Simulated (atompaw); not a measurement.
# Building the PAW (atompaw) potential for bismuth (PBE, non-relativistic).

- Element: Bi (Z = 83)
- Generator: atompaw 4.2.0.5
- Type: PAW
- Functional: PBE
- Relativity: non-relativistic
- Frozen core: [Xe] 4f14
- Valence charge: 15
- Reference configuration: 5d10 6s2 6p3
- Partial waves: 6s (bound): rc 2.20 bohr; 6s channel at 0.1 Ry: rc 2.20 bohr; 6p (bound): rc 2.20 bohr; 6p channel at 1.3 Ry: rc 2.05 bohr; 5d (bound): rc 1.15 bohr; 5d channel at -1.4 Ry: rc 2.20 bohr
- Local potential: troulliermartins scheme with l = 3 at -0.5 Ry, radius 1.75 bohr
- Core correction: smooth core density matched at 1.65 bohr
- Augmentation charge: besselshape compensation charge, radius 2.10 bohr; PAW radius 2.20 bohr; waves and projectors: custom rrkj vanderbiltortho

(1) Does this generation succeed?

## Answers

(1) No. atompaw 4.2.0.5 stopped with "atompaw: The overlap operator has at least one negative eigenvalue!": the overlap operator built from these waves and projectors is not positive definite.

The atompaw run behind this lasted 1.4 s of wall time on one thread (processor not recorded).
